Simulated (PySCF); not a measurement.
**Spinor energies of U⁷⁰⁺ (uranium, charge +70)**

Start: [Ar] 3d4; 3d3/2 filled at m_j = -3/2, -1/2, +1/2, +3/2. Calculated with PySCF 2.14 in an uncontracted even-tempered set (15 s from 25 bohr⁻², ratio 2.8; 13 p from 33 bohr⁻², ratio 2.8; 8 d from 33 bohr⁻², ratio 2.8; 3 f from 110 bohr⁻², ratio 3): generalised Hartree-Fock with the X2C-1e Hamiltonian and a Gaussian nucleus; one run each with spin-orbit coupling (SO) switched off, then screened by Boettger's factors.

```
spinor shell  electrons  ε, spin-free (eV)  ε, screened SO (eV)  weight of nominal j (screened SO)  rms radius, screened SO (bohr)
       1s1/2          2          -121812.1            -121720.3                              1.000                          0.0153
       2s1/2          2           -27250.7             -27214.8                              1.000                          0.0615
       2p1/2          2           -23607.6             -26466.8                              1.000                          0.0515
       2p3/2          4           -23607.6             -22567.5                              1.000                          0.0608
       3s1/2          2           -10376.1             -10364.4                              1.000                           0.152
       3p1/2          2            -9319.5             -10074.5                              1.000                           0.144
       3p3/2          4            -9319.5              -9035.3                              1.000                           0.161
       3d3/2          4            -8554.8              -8658.0                              1.000                           0.137
```

```json
{"quantity": "E (hartree)", "spin-free": "-22566.21954", "screened SO": "-22663.98022"}
{"quantity": "M_J", "spin-free": "0", "screened SO": "0"}
{"quantity": "⟨J²⟩", "spin-free": "4.000", "screened SO": "0.000"}
{"quantity": "⟨L²⟩", "spin-free": "6.000", "screened SO": "2.560"}
{"quantity": "⟨S²⟩", "spin-free": "6.000", "screened SO": "2.560"}
```

Breit and QED terms are absent; they matter most for the inner s and p1/2 levels.

Densities and radii are taken from the X2C orbitals without a picture-change correction, which distorts them close to the nucleus.

Without spin-orbit coupling the j labels of p, d and f shells carry no meaning; the spin-free column gives the mean over the occupied spinors of each nl shell, and its ⟨J²⟩ belongs to a mixture of degenerate components.

Of two timed runs behind this, the shorter took 5.5 s of wall time and the longer 12 s, on one thread of Arm Neoverse V1. The hosts were shared with other jobs. Work shared with other runs, such as the integrals, isn't counted.
